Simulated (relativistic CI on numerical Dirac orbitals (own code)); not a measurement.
Slater and spin-orbit integrals, Rf LXXXVIII

These numbers are calculated, not measured: Dirac-Coulomb-Breit CI, separate exchange-only KLI orbitals for each configuration, a model potential for QED, unscaled Slater integrals (own radial code, finite nucleus).

Slater integrals F^k, G^k are unscaled and averaged over j, outside the closed core [Ne]; ζ comes from projecting the Hamiltonian with its Breit term on Σ l·s of the shell.

- 3s2 3p5: ζ(3p) = 1.0465e+07 cm⁻¹; <r>(3p) = 0.1185, <r^2>(3p) = 0.01646 (bohr units).
- 3s2 3p4 3d: F^2(3p,3p) = 797940, ζ(3p) = 1.0465e+07, F^2(3p,3d) = 816860, G^1(3p,3d) = 858500, G^3(3p,3d) = 573830, ζ(3d) = 1.2225e+06 cm⁻¹; <r>(3p) = 0.1185, <r^2>(3p) = 0.01647, <r>(3d) = 0.1084, <r^2>(3d) = 0.01358 (bohr units).
- 3s 3p5 3d: G^1(3s,3p) = 1.0427e+06, ζ(3p) = 1.0467e+07, G^2(3s,3d) = 716680, F^2(3p,3d) = 816730, G^1(3p,3d) = 858380, G^3(3p,3d) = 573740, ζ(3d) = 1.2268e+06 cm⁻¹; <r>(3s) = 0.1152, <r^2>(3s) = 0.01533, <r>(3p) = 0.1185, <r^2>(3p) = 0.01647, <r>(3d) = 0.1084, <r^2>(3d) = 0.01358 (bohr units).

Averages of the first 10 configurations, taken without configuration mixing, which lowers the lowest level and can move excited configurations by several eV; other configurations of the list can lie among them:

| Configuration | Parity | States | Average energy above the lowest level (eV) |
| --- | --- | --- | --- |
| 3s2 3p5 | odd | 6 | 650.4 |
| 3s2 3p4 3d | even | 150 | 1914.4 |
| 3s 3p6 | even | 2 | 2324.0 |
| 3s 3p5 3d | odd | 120 | 3571.9 |
| 3s 3p4 3d2 | even | 1350 | 4833.5 |
| 3p6 3d | even | 10 | 5266.3 |
| 3s2 3p4 4s | even | 30 | 6373.4 |
| 3s2 3p3 3d 4p | even | 1200 | 8291.6 |
| 3s2 3p4 4p | odd | 90 | 7028.3 |
| 3s 3p4 3d 4s | even | 600 | 9285.1 |

Time and hardware: the run behind this took 2.1 s of wall time on one thread of Arm Neoverse N1. The host was shared, so the time is rough.
